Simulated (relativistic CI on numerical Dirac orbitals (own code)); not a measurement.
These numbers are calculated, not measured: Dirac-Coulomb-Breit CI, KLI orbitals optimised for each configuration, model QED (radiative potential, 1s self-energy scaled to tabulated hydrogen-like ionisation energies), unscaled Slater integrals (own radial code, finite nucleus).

The strongest absorption lines from the ground level of an ion, among the configurations computed and to levels below about 305 eV (vacuum wavelength in nm, gf): 4.0636 (0.056), 4.0680 (0.042), 4.0790 (0.6), 4.0847 (0.08), 4.0921 (0.034), 4.1022 (0.14), 4.1053 (0.2), 4.1890 (0.036).

Q: Which ion is it?
A. Ra39+
B. Pb33+
C. Pa42+
D. Ra41+

A: A. Ra39+ has 49 electrons and the ground level 4s²4p⁶4d¹⁰4f³ ⁴I°9/2; the strongest line goes to 4s²4p⁶4d⁹4f⁴ ⁴I9/2. The pattern of lines fixes the number of electrons, and along that sequence the line energies rise steadily with the charge (about as its square where n changes within one kind of shell, about linearly where n is kept but much faster in heavy ions where fine structure, which grows about as Z⁴, sets the gap, and irregularly where shells cross), which fixes Z. Configurations outside the model, such as inner-shell arrays, can give stronger lines. At this charge energies of transitions that change n are usually good to better than 1 %, and those within a shell (Δn = 0) to a few per cent. Terms inside the open d or f shell come out 10 to 20 % too wide with unscaled integrals.

LS names give the leading component of a level, which can be under half, so a name can repeat, a term be missing and a line seem to break the LS rules.

The calculation behind this took 2 s of wall time on one thread (processor not recorded).
